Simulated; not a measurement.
Program: an electronic-structure code. Geometries: PBE0-D4/def2-TZVP. ΔE: electronic, gas phase. CBS: MP2 limit from def2 TZ/QZ plus the TZ coupled-cluster correction, frozen cores. This one scheme is used for every species. DFT in def2-TZVPP. For Ge outer-core shells are correlated without core-valence functions, which leaves a few kJ/mol of doubt a bond. Scalar relativity is left out up to krypton. Each species was taken in one conformer, which may not be the lowest.

Consider the cleavage of the Ge–Si bond: `[CH3][GeH]([SiH3])[Cl]` + H₂S → `[CH3][GeH]([SH])[Cl]` + SiH₄.

```
             level  ΔE (kJ/mol)
         r2SCAN-D4        -38.4
RPA@PBE/def2-TZVPP        -38.0
       HF/def2-SVP        -47.1
    CCSD/CBS(def2)        -36.7
```

(1) What does CCSD(T)/CBS give? (Best estimate.)

Largest T1 diagnostic among the species: 0.011.

Answers

(1) The program gave: -37.4 kJ/mol. The listed levels differ from it by -1.0, -0.6, -9.7, 0.7 kJ/mol.

At CCSD(T), def2-SVP lies −3.9 kJ/mol from the extrapolated value and def2-TZVPP −1.6 kJ/mol. Leaving LDA and LC-ωPBE aside and taking each functional with its dispersion term where it has one, the values, not all of them listed here, spread over 8.9 kJ/mol, from B2PLYP to PBE-D4. From BLYP to BHLYP (50 % exact exchange), in def2-TZVPP and without D4, ΔE moves by −4.9 kJ/mol.

CCSD(T)/CBS has its own doubt, a few kJ/mol and more with outer-core shells, so smaller differences from it don't rank the levels.

Wall-clock times of runs on species here (3 to 11 atoms): CCSD(T)/def2-TZVPP single point (4 runs), 0.3 s to 4 min each on 2 to 4 threads, plus one NVIDIA H100 GPU for one of the runs; PBE0-D4/def2-TZVP vibrational analysis (4 runs), 2.9 s to 3.1 min each on 2 to 4 threads, plus one NVIDIA H100 GPU for one of the runs. They ran on AMD EPYC 7R13 or Arm Neoverse V1 (where recorded). Some hosts and some GPUs were shared with other jobs. The program was a development build.
